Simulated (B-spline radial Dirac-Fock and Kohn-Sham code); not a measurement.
# Total and shell-resolved photoionisation of Bk⁶⁺

System: the Bk⁶⁺ ion, configuration [Rn] 5f5.

The run's input, task.json:

```json
{"items": [{
  "Z": 97,
  "q": 6,
  "cfg": [[1, 0, 2], [2, 0, 2], [2, 1, 6], [3, 0, 2], [3, 1, 6], [3, 2, 10], [4, 0, 2], [4, 1, 6], [4, 2, 10], [4, 3, 14], [5, 0, 2], [5, 1, 6], [5, 2, 10], [5, 3, 5], [6, 0, 2], [6, 1, 6]],
  "A": 247,
  "rrms": 5.8153,
  "do": ["binding", "quiet", "photo"],
  "hv": [21.22, 58.9, 80, 150, 219.0, 300, 598.0, 1250.0, 2000, 4000, 6000, 23200.0, 45300.0, 59318.2, 68900.0, 161000.0]
}]}
```

Command: `python xray_run.py task.json out`

Calculated with a radial finite-basis atomic code, using the independent-particle Dirac-Slater model, thresholds from Dirac-Fock.

Computed thresholds (eV): K 131644.1, L1 25362.8, L2 24466.5, L3 19530.9, M1 6651.8, M2 6245.3, M3 5082.9, M4 4452.8, M5 4227.2, N1 1852.4, N2 1665.6, N3 1351.6, N4 1056.6, N5 999.9, N6 609.6, N7 594.7, O1 500.6, O2 422.8, O3 344.2, O4 226.7, O5 214.6, O6 90.38, O7 88.58, P1 140.9, P2 113.1, P3 96.45.

```
photon energy (eV)  total (b)  K (%)  L (%)  M (%)  N (%)  O (%)  P (%)
               150  1.789e+06      –      –      –      –   75.8   24.2
               219     631700      –      –      –      –   67.8   32.2
               300     520400      –      –      –      –   77.0   23.0
               598  1.986e+06      –      –      –   66.7   30.8    2.4
              1250  2.152e+06      –      –      –   87.4   11.8    0.8
              2000     922500      –      –      –   86.6   12.5    0.9
              4000     196700      –      –      –   83.4   15.2    1.4
              6000     271200      –      –   72.4   22.6    4.6    0.5
             23200      22390      –   56.3   32.4    8.8    2.2    0.4
             45300       6581      –   74.4   18.9    5.2    1.3    0.2
           59318.2       3243      –   74.7   18.7    5.1    1.3    0.3
             68900       2182      –   74.8   18.6    5.1    1.3    0.3
            161000      927.0   75.6   18.3    4.5    1.2    0.3    0.1
```
